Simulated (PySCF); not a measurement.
# Md²⁺ (mendelevium, charge +2): r2SCAN calculation

Configuration: [Rn] 5f12 7s1, one real determinant (an excited configuration). All numbers are calculated (PySCF 2.14, scalar relativity by spin-free X2C-1e, in cc-pVDZ-X2C (9s8p6d4f1g, 100 functions)).

- Total energy: -35644.60 hartree
- One-electron energy: -48172.39 hartree
- Hartree (Coulomb) energy: 13109.23 hartree
- Exchange-correlation energy: -581.45 hartree
- ⟨S²⟩: 3.7508
- ⟨L²⟩: 24.121
- Sum of ⟨r⟩: 51.81 bohr
- Sum of ⟨r²⟩: 59.76 bohr²
- Traceless quadrupole moment −½Σ⟨3z² − r²⟩ along its main axis: -0.682 e·bohr²
- Langevin diamagnetic susceptibility: -47.3 ×10⁻⁶ cm³/mol
- Time after the integrals: roughly 20 core-seconds

| shell | electrons | mean orbital energy (eV) | spread (eV) | rms radius, mean of both spins (bohr) |
| --- | --- | --- | --- | --- |
| 1s α | 1 | -145419.3 | 0 | 0.0131 |
| 1s β | 1 | -145419.2 | 0 | 0.0131 |
| 2s α | 1 | -28252.3 | 0 | 0.0534 |
| 2s β | 1 | -28252.3 | 0 | 0.0534 |
| 2p α | 3 | -22893.9 | 0.129 | 0.0517 |
| 2p β | 3 | -22893.9 | 0.122 | 0.0517 |
| 3s α | 1 | -7374.2 | 0 | 0.137 |
| 3s β | 1 | -7373.8 | 0 | 0.137 |
| 3p α | 3 | -5906.4 | 0.594 | 0.144 |
| 3p β | 3 | -5905.9 | 0.381 | 0.144 |
| 3d α | 5 | -4694.6 | 0.589 | 0.133 |
| 3d β | 5 | -4694.2 | 0.413 | 0.133 |
| 4s α | 1 | -2000.8 | 0 | 0.292 |
| 4s β | 1 | -2000.6 | 0 | 0.292 |
| 4p α | 3 | -1518.3 | 0.907 | 0.318 |
| 4p β | 3 | -1518.1 | 0.860 | 0.318 |
| 4d α | 5 | -1060.2 | 1.016 | 0.332 |
| 4d β | 5 | -1060.0 | 0.911 | 0.332 |
| 4f α | 7 | -617.26 | 1.129 | 0.323 |
| 4f β | 7 | -616.88 | 0.934 | 0.323 |
| 5s α | 1 | -479.04 | 0 | 0.591 |
| 5s β | 1 | -477.68 | 0 | 0.591 |
| 5p α | 3 | -323.69 | 1.795 | 0.667 |
| 5p β | 3 | -321.89 | 0.963 | 0.667 |
| 5d α | 5 | -167.10 | 2.172 | 0.778 |
| 5d β | 5 | -165.04 | 1.138 | 0.778 |
| 6s α | 1 | -84.194 | 0 | 1.30 |
| 6s β | 1 | -82.701 | 0 | 1.30 |
| 6p α | 3 | -46.949 | 0.980 | 1.62 |
| 6p β | 3 | -45.922 | 0.416 | 1.62 |
| 5f α | 7 | -27.814 | 2.251 | 1.14 |
| 5f β | 5 | -26.496 | 1.949 | 1.14 |
| 7s α | 1 | -18.110 | 0 | 3.45 |

⟨L²⟩ = 24.12 against 30 for a pure H term, so this real determinant mixes terms. Spin-orbit coupling, absent here, splits the open shell strongly.

Densities and radii are taken from the X2C orbitals without a picture-change correction, which distorts them close to the nucleus.
